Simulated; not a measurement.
The numbers below are computed, except where a source is named.
How relativity changes the ionisation of the mendelevium ion Md+ ([Rn] 5f13 7s1) to Md2+ ([Rn] 5f13). Spin-unpolarised spherical Kohn-Sham, PBE, point nucleus unless stated (finite: rms radius 5.8921 fm), a radial shooting solver on a logarithmic mesh with Libxc functionals. A level marked "c x" has the speed of light scaled by that factor and shares open shells by 2j + 1; other Dirac levels either fill j = l - 1/2 first or share by 2j + 1.

level                               E(Md+) (hartree)  E(Md2+) (hartree)  IE (eV)   HOMO  <r> HOMO (bohr)
non-rel.                                 -32035.7412        -32035.3577   10.434     7s            4.145
scalar-rel.                              -35653.7553        -35653.2854   12.785     7s            3.450
scalar-rel., finite nucleus              -35608.1617        -35607.6931   12.751     7s            3.458
Dirac, 2j+1 shares                       -35857.7854        -35857.3149   12.803  7s1/2            3.452
Dirac, low j first                       -35857.8191        -35857.3488   12.799  7s1/2            3.453
Dirac, 2j+1 shares, finite nucleus       -35810.8923        -35810.4230   12.769  7s1/2            3.460
Dirac, c x 5                             -32147.3858        -32147.0003   10.490  7s1/2            4.125
Dirac, c x 100                           -32036.0175        -32035.6341   10.435  7s1/2            4.145

NIST Atomic Spectra Database: 12.4 eV (semi-empirical). The relativistic part of the total energy of Md+ is -3775 hartree (Dirac, 2j+1 shares, finite nucleus), 12 % of the non-relativistic value. Spin polarisation and multiplet splitting of open shells are left out at every level.

Beside tabulated values, note that relativity, absent from the non-relativistic runs, is large for the heavy elements, and spin-unpolarised runs miss the spin-polarisation part of the exchange energy of open shells, and scalar-relativistic runs lack spin-orbit coupling.

Cost: 16 timed runs behind this needed 0.16 to 0.29 s of wall time each (median 0.22 s), on one thread (processor not recorded).
